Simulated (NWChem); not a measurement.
System: GaH2SClF2; SMILES of its parts S.[F][Ga]([F])[Cl]

The following NWChem deck was run.

```
start job
memory heap 200 mb stack 900 mb global 1100 mb
geometry units angstroms noautoz
  Ga     0.391142     0.171056     0.120899
  F      1.730959    -0.111937     1.231496
  F      0.675441    -0.265205    -1.578942
  Cl    -0.986740     1.790678     0.502557
  S     -1.126250    -1.860273     0.440579
  H     -2.216962    -1.066929     0.228406
  H     -0.923700    -2.044263    -0.898949
end
basis spherical
  * library def2-svp
end
dft
  xc becke88 lyp
  iterations 200
end
task dft gradient
```

NWChem printed, in part:

```
             Northwest Computational Chemistry Package (NWChem) 7.3.0
             --------------------------------------------------------

 C1  symmetry detected

                             Geometry "geometry" -> ""
                             -------------------------

 Output coordinates in angstroms (scale by  1.889725989 to convert to a.u.)

  No.       Tag          Charge          X              Y              Z
 ---- ---------------- ---------- -------------- -------------- --------------
    1 Ga                  31.0000     0.43186457     0.20675205    -0.02012384
    2 F                    9.0000     1.61723579     0.12536605     1.28252412
    3 F                    9.0000     0.98357328    -0.34224385    -1.61850740
    4 Cl                  17.0000    -1.09502913     1.73459152     0.02109790
    5 S                   16.0000    -0.97111605    -1.90843257     0.27755167
    6 H                    1.0000    -2.07309192    -1.22647259    -0.15215115
    7 H                    1.0000    -0.56863921    -2.18407537    -0.99965134

 Effective nuclear repulsion energy (a.u.)     581.4926238507

                                 NWChem DFT Module
                                 -----------------

 Summary of "ao basis" -> "ao basis" (spherical)
 ------------------------------------------------------------------------------
       Tag                 Description            Shells   Functions and Types
 ---------------- ------------------------------  ------  ---------------------
 Ga                         def2-svp                12       32   5s4p3d
 F                          def2-svp                 6       14   3s2p1d
 Cl                         def2-svp                 8       18   4s3p1d
 S                          def2-svp                 8       18   4s3p1d
 H                          def2-svp                 3        5   2s1p

            General Information
            -------------------
          SCF calculation type: DFT
          Wavefunction type:  closed shell.
          No. of atoms     :     7
          No. of electrons :    84
           Alpha electrons :    42
            Beta electrons :    42
          Charge           :     0
          Spin multiplicity:     1
          Use of symmetry is: off; symmetry adaption is: off
          Maximum number of iterations: 200
          AO basis - number of functions:   106
                     number of shells:    46
          Convergence on energy requested:  1.00D-06
          Convergence on density requested:  1.00D-05
          Convergence on gradient requested:  5.00D-04

              XC Information
              --------------
                    Becke 1988 Exchange Functional  1.000
              Lee-Yang-Parr Correlation Functional  1.000

             Grid Information
             ----------------
          Grid used for XC integration:  medium
          Radial quadrature: Mura-Knowles
          Angular quadrature: Lebedev.
          Tag              B.-S. Rad. Rad. Pts. Rad. Cut. Ang. Pts.
          ---              ---------- --------- --------- ---------
          Ga                  1.30      112           9.0       590
          F                   0.50       49          11.0       434
          Cl                  1.00       88          11.0       590
          S                   1.00       88          10.0       590
          H                   0.35       45          10.0       434
          Grid pruning is: on
          Number of quadrature shells:   476
          Spatial weights used:  Erf1

      Superposition of Atomic Density Guess
      -------------------------------------

 Sum of atomic energies:       -2979.23027946

      Non-variational initial energy
      ------------------------------

 Total energy =   -2979.688141
 1-e energy   =   -5309.173038
 2-e energy   =    1747.992273
 HOMO         =      -0.364627
 LUMO         =      -0.031243

   convergence    iter        energy       DeltaE   RMS-Dens  Diis-err
 ---------------- ----- ----------------- --------- --------- ---------
 d= 0,ls=0.0,diis     1  -2983.4722682244 -3.56D+03  2.96D-02  1.44D+00
 d= 0,ls=0.0,diis     2  -2982.7396298634  7.33D-01  1.97D-02  9.65D+00
 d= 0,ls=0.0,diis     3  -2983.6363704546 -8.97D-01  4.05D-03  1.29D-01
 d= 0,ls=0.0,diis     4  -2983.6442187843 -7.85D-03  1.99D-03  4.87D-02
 d= 0,ls=0.0,diis     5  -2983.6497902339 -5.57D-03  4.73D-04  4.11D-03
  Resetting Diis
 d= 0,ls=0.0,diis     6  -2983.6501870999 -3.97D-04  1.38D-04  5.02D-04
 d= 0,ls=0.0,diis     7  -2983.6502241702 -3.71D-05  1.37D-04  5.01D-05
 d= 0,ls=0.0,diis     8  -2983.6502074688  1.67D-05  8.96D-05  2.26D-04
 d= 0,ls=0.0,diis     9  -2983.6502292315 -2.18D-05  1.22D-05  3.23D-06
 d= 0,ls=0.0,diis    10  -2983.6502295749 -3.43D-07  1.94D-06  7.57D-08

         Total DFT energy =    -2983.650229574916
      One electron energy =    -5309.073830474197
           Coulomb energy =     1894.678928860634
    Exchange-Corr. energy =     -150.747951812051
 Nuclear repulsion energy =      581.492623850698

 Numeric. integr. density =       84.000004512510

                       DFT Final Molecular Orbital Analysis
                       ------------------------------------

 Vector   40  Occ=2.000000D+00  E=-2.913239D-01
              MO Center=  7.8D-02, -4.4D-01, -9.4D-02, r^2= 4.9D+00
   Bfn.  Coefficient  Atom+Function         Bfn.  Coefficient  Atom+Function
  ----- ------------  ---------------      ----- ------------  ---------------
    51      0.321126  3 F  py                90     -0.320042  5 S  py
    37      0.306893  2 F  py                71      0.244020  4 Cl px
    87     -0.237499  5 S  py                89     -0.220993  5 S  px
    54     -0.217359  3 F  py                40     -0.206080  2 F  py
    68      0.182997  4 Cl px                86     -0.159572  5 S  px

 Vector   41  Occ=2.000000D+00  E=-2.692714D-01
              MO Center= -1.0D+00,  1.3D+00,  4.0D-02, r^2= 2.5D+00
   Bfn.  Coefficient  Atom+Function         Bfn.  Coefficient  Atom+Function
  ----- ------------  ---------------      ----- ------------  ---------------
    72      0.446332  4 Cl py                71      0.388604  4 Cl px
    69      0.335940  4 Cl py                68      0.293969  4 Cl px
    90      0.205428  5 S  py                66      0.195874  4 Cl py
    65      0.171323  4 Cl px                87      0.146442  5 S  py
    73     -0.097570  4 Cl pz                84      0.081466  5 S  py

 Vector   42  Occ=2.000000D+00  E=-2.671386D-01
              MO Center= -9.1D-01,  1.6D+00,  5.6D-03, r^2= 1.8D+00
   Bfn.  Coefficient  Atom+Function         Bfn.  Coefficient  Atom+Function
  ----- ------------  ---------------      ----- ------------  ---------------
    73      0.605583  4 Cl pz                70      0.456745  4 Cl pz
    67      0.266085  4 Cl pz                36     -0.104911  2 F  px
    50      0.095242  3 F  px                51     -0.084125  3 F  py
    17      0.076507  1 Ga pz                39      0.071932  2 F  px
    71      0.072259  4 Cl px                53     -0.069661  3 F  px

 Vector   43  Occ=0.000000D+00  E=-6.358796D-02
              MO Center=  1.6D-01,  1.5D-01,  3.0D-02, r^2= 4.0D+00
   Bfn.  Coefficient  Atom+Function         Bfn.  Coefficient  Atom+Function
  ----- ------------  ---------------      ----- ------------  ---------------
     4      0.808503  1 Ga s                  5      0.543374  1 Ga s
     3     -0.404241  1 Ga s                 90     -0.290741  5 S  py
    71     -0.288408  4 Cl px                72      0.288513  4 Cl py
    35     -0.203891  2 F  s                 52      0.200254  3 F  pz
    64     -0.191015  4 Cl s                 49     -0.185923  3 F  s

 Vector   44  Occ=0.000000D+00  E=-5.750566D-02
              MO Center= -1.2D+00, -1.7D+00, -2.5D-02, r^2= 2.7D+00
   Bfn.  Coefficient  Atom+Function         Bfn.  Coefficient  Atom+Function
  ----- ------------  ---------------      ----- ------------  ---------------
    98      0.862538  6 H  s                 89      0.724683  5 S  px
   103     -0.608885  7 H  s                 90     -0.445246  5 S  py
    97      0.364389  6 H  s                102     -0.299260  7 H  s
    91     -0.276509  5 S  pz                86      0.258452  5 S  px
    87     -0.151139  5 S  py                82     -0.148835  5 S  s

 Vector   45  Occ=0.000000D+00  E=-4.001348D-02
              MO Center= -1.1D+00, -1.7D+00, -4.9D-01, r^2= 3.4D+00
   Bfn.  Coefficient  Atom+Function         Bfn.  Coefficient  Atom+Function
  ----- ------------  ---------------      ----- ------------  ---------------
   103     -0.931709  7 H  s                 82      0.917714  5 S  s
    91     -0.745039  5 S  pz                98     -0.731614  6 H  s
     4      0.323549  1 Ga s                 81      0.301099  5 S  s
     5     -0.294742  1 Ga s                102     -0.294252  7 H  s
    88     -0.246444  5 S  pz                89     -0.218664  5 S  px

     Multipole analysis of the density
     ---------------------------------

[...]

                         DFT ENERGY GRADIENTS

    atom               coordinates                        gradient
                 x          y          z           x          y          z
   1 Ga      0.816106   0.390705  -0.038029   -0.001572  -0.000806   0.000170
   2 F       3.056133   0.236907   2.423619   -0.002777   0.000072  -0.002649
   3 F       1.858684  -0.646747  -3.058535   -0.001730   0.000600   0.003134
   4 Cl     -2.069305   3.277903   0.039869    0.003324  -0.004723  -0.000123
   5 S      -1.835143  -3.606415   0.524497    0.001978   0.003871  -0.000599
   6 H      -3.917576  -2.317697  -0.287524    0.000664   0.000247  -0.000076
   7 H      -1.074572  -4.127304  -1.889067    0.000113   0.000739   0.000143
```

Level: BLYP/def2-SVP. Coordinates come from a PBE-D3(BJ)/def2-SVP optimisation.
